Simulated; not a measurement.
Reactions of `C[SiH](O)C=O`.

Calculated with an electronic-structure code (gas phase, PBE0-D4/def2-TZVP geometries, no zero-point term in ΔE). CBS: MP2 limit from def2 TZ/QZ plus the TZ coupled-cluster correction, frozen cores. This one scheme is used for every species. Double bonds are as drawn, so ΔE can hold a change between cis and trans. Functionals use def2-TZVPP. B3LYP here is the variant with VWN-RPA as its local correlation; programs differ in this. For Br, Se outer-core shells are correlated without core-valence functions, which leaves a few kJ/mol of doubt a bond. Scalar relativity is left out up to krypton. Each species was taken in one conformer, which may not be the lowest.

```csv
reaction,B3LYP-D4 (eV),ωB97X-V (eV),CCSD(T)/CBS(def2) (eV)
`C[SiH](O)C=O` → `C[SiH2]C(=O)O`,0.52,0.49,0.61
`C[SiH](O)C=O` + `BCC(C)O` → `B[SiH](O)C=O` + `CCC(C)O`,0.76,0.77,0.78
`C[SiH](O)C=O` + `CO[SiH](O)S` → `CO[SiH](O)C=O` + `C[SiH](O)S`,-0.04,-0.04,-0.04
`C[SiH](O)C=O` + `C=C[SiH2][SiH2]S` → `C[SiH](S)C=O` + `C=C[SiH2][SiH2]O`,0.16,0.17,0.18
`C[SiH](O)C=O` + HBr → `C[SiH](O)Br` + `C=O`,-1.19,-1.20,-1.24
`C[SiH](O)C=O` + `O/C(F)=C\Br` → `O=C[SiH](O)O` + `C/C(F)=C/Br`,-1.25,-1.22,-1.33
`C[SiH](O)C=O` + `N=C[SiH2][SeH]` → `C[SiH2]C=O` + `N=C(O)[SiH2][SeH]`,1.13,1.13,1.26
`C[SiH](O)C=O` + `O[SiH](O)F` → `C[Si@H](O)O[Si@@H](O)F` + `C=O`,-1.53,-1.51,-1.53
`C[SiH](O)C=O` + `OC[SiH2]Cl` → `O=COC[SiH2]Cl` + `C[SiH2]O`,-0.60,-0.62,-0.54
`C[SiH](O)C=O` + `O[SiH2]OCS` → `C[SiH](O)O[SiH2]O` + `O=CCS`,-2.14,-2.15,-2.22
```

Largest T1 diagnostic: 0.016, for `B[SiH](O)C=O`.

Wall times of runs on species here (2 to 15 atoms): PBE0-D4/def2-TZVPP single point (28 runs), 0.35 to 10 s each on 2 to 4 threads, plus one NVIDIA H100 GPU for 2 of the runs; PBE0-D4/def2-TZVP vibrational analysis (14 runs), 3.5 s to 4.7 min each on 2 to 4 threads. They ran on various AMD EPYC, Arm Neoverse and Intel Xeon processors (where recorded). Some hosts and some GPUs were shared, so the times are rough. The program was a development build.
